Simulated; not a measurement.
Q: The mean radii <r> (bohr) of the occupied orbitals of an atom or ion are listed with their occupations. Calculated with a radial shooting solver on a logarithmic mesh with Libxc functionals: scalar-relativistic Kohn-Sham, BLYP, spin-unpolarised, spherical densities, point nucleus.

orbital  occ.      <r>
1s          2  0.01236
2s          2  0.05189
2p          6  0.04935
3s          2   0.1341
3p          6   0.1400
3d         10   0.1278
4s          2   0.2886
4p          6   0.3140
4d         10   0.3247
4f         14   0.3156
5s          2   0.5886
5p          6   0.6670
5d         10   0.7733
6s          2    1.300
6p          6    1.649
5f         10    1.185

Name the element and its charge.

A: Z = 98, californium, charge +2: Cf2+ in [Rn] 5f10. The 1s radius gives Z: for a bare nucleus <r> = (2 gamma + 1)/(2Z) with gamma = sqrt(1 - (Z/c)^2), 0.01223 bohr for Z = 98, and screening makes it slightly larger (0.01236 here). The occupations add up to 96, and the charge is Z minus that.

The calculation behind this took 0.21 s of wall time on one thread of Arm Neoverse V2. The host was shared, so the time is rough.
